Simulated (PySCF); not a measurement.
Broadened absorption spectrum of C5H8FNSi

C₅H₈FNSi.
InChI=1S/C5H8FNSi/c1-5(4-7)8(2,3)6/h1H2,2-3H3

Theory: PySCF 2.14.0, density-fitted response routines, TDDFT B3LYP/def2-SVPD, vertical, gas phase, core orbitals frozen in the response. Isolated species at its GFN2-xTB geometry (one conformer only). Torsions of this conformer, `[CH2:1]=[C:2]([C:3]#[N:4])[Si:5]([CH3:6])([CH3:7])[F:8]`: C1–C2–Si5–C6 116°.

Broadening: Gaussians 0.3 eV wide at half height, area fixed by f = 4.319×10⁻⁹ ∫ε dν̃. The cross-section is σ = 3.8235×10⁻²¹ ε cm², given in Mb (10⁻¹⁸ cm²). The width is an assumption, not a result. The curve ends short of the highest state used, and states not computed would add to its high-energy end.

```
E (eV)  σ (Mb)
  5.11    0.00
  5.18    0.02
  5.26    0.08
  5.33    0.25
  5.40    0.57
  5.48    1.02
  5.55    1.28
  5.63    1.65
  5.70    3.63
  5.78   12.68
  5.85   31.37
  5.92   58.33
  6.00   82.27
  6.07   81.19
  6.15   57.82
  6.22   35.89
  6.30   22.05
  6.37   16.62
  6.44   12.04
  6.52    7.04
  6.59    4.45
  6.67    3.74
  6.74    3.92
  6.82    3.79
  6.89    3.00
  6.97    1.71
  7.04    0.80
  7.11    0.37
  7.19    0.43
  7.26    1.11
```

Question: Locate the maxima and give the states behind the curve.

Answer: 206 nm (6.03 eV), ε about 22000, made up of S2 (99%); 183 nm (6.77 eV), ε about 1000, made up of S4 (32%) and S5 (67%) (ε in L mol⁻¹ cm⁻¹; maxima over ε = 5, shares over 10%). At its high-energy end, 7.26 eV, the curve is still rising (ε about 290, from S7). The states used: S1 5.56 eV (f 0.0035); S2 6.03 eV (f 0.245); S3 6.35 eV (f 0.042); S4 6.66 eV (f 0.0051); S5 6.83 eV (f 0.0086); S6 7.23 eV (f 0.0002); S7 7.50 eV (f 0.019); S8 7.86 eV (f 0.099).

Question: What would ε be at 6.03 eV, the highest of these maxima, with half the width (0.15 eV)?

Answer: About 44000 L mol⁻¹ cm⁻¹ against 22200, a factor of about 1.99; a lone state at its own centre would give exactly 2.

Question: On this curve, what absorbance would a 10⁻⁴ mol/L sample give at 222 nm over a 1 cm path?

Answer: 222 nm is 5.585 eV, where ε is about 360 L mol⁻¹ cm⁻¹, so A = ε c l ≈ 0.036 (Beer–Lambert, with the gas-phase spectrum and the assumed width).

Question: Coming from long wavelengths, where does ε first pass 100 L mol⁻¹ cm⁻¹?

Answer: At about 231 nm (5.36 eV), 0.19 eV below S1.

The TDDFT B3LYP/def2-SVPD run behind this (16 atoms in its input) took 91 s (wall time) on one thread of Arm Neoverse N1, with a peak memory of 0.93 GiB. The host was shared with other jobs.
